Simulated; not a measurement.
Isolated molecules relaxed with PBE0-D4/def2-TZVP; ΔE leaves out vibrations. CCSD(T)/CBS is the MP2 limit (def2-TZVPP, def2-QZVPP) plus CCSD(T) − MP2 in def2-TZVPP, frozen cores. DFT in def2-TZVPP. Elements past krypton have def2 core potentials. For Hf, Se, Sn outer-core shells are correlated without core-valence functions, which leaves a few kJ/mol of doubt a bond. Scalar relativity is left out up to krypton. Each species was taken in one conformer, which may not be the lowest.

Reaction (substitution at a C–C bond): `CC[SiH2][SnH3]` + `[Cl][Hf]([Cl])([Cl])[SeH]` → `C[Se][Hf]([Cl])([Cl])[Cl]` + `C[SiH2][SnH3]`

```csv
level,ΔE (eV)
ωB97X-V,-0.01
PBE,-0.04
HF/def2-TZVPP,0.06
SCS-MP2/def2-TZVPP,-0.07
CCSD/def2-TZVPP,-0.02
MP2/def2-QZVPP,-0.09
HF/CBS(def2),0.07
CCSD/CBS(def2),-0.01
```

(1) What does CCSD(T)/CBS give? (An estimate is asked.)

Largest T1 diagnostic among the species: 0.014.

Results:

(1) Computed: -0.04 eV. The listed levels differ from it by 0.03, 0.00, 0.10, -0.03, 0.02, -0.05, 0.11, 0.03 eV.

In def2-TZVPP, CCSD(T) changes the Hartree–Fock value by −0.11 eV (the triples alone add −0.03 eV) and MP2 changes it by −0.16 eV.

CCSD(T)/CBS has its own doubt, a few kJ/mol and more with outer-core shells, so smaller differences from it don't rank the levels.

Wall times of runs on species here (6 to 14 atoms): PBE0-D4/def2-TZVPP single point (4 runs), 1.6 to 67 s each on 2 to 4 threads, plus one NVIDIA H100 GPU for one of the runs; PBE0-D4/def2-TZVP vibrational analysis (2 runs), 95 s to 2.4 min each on 4 threads. They ran on AMD EPYC 7R13 or Arm Neoverse V2 (where recorded). Some hosts and some GPUs were shared with other jobs. The program was a development build.
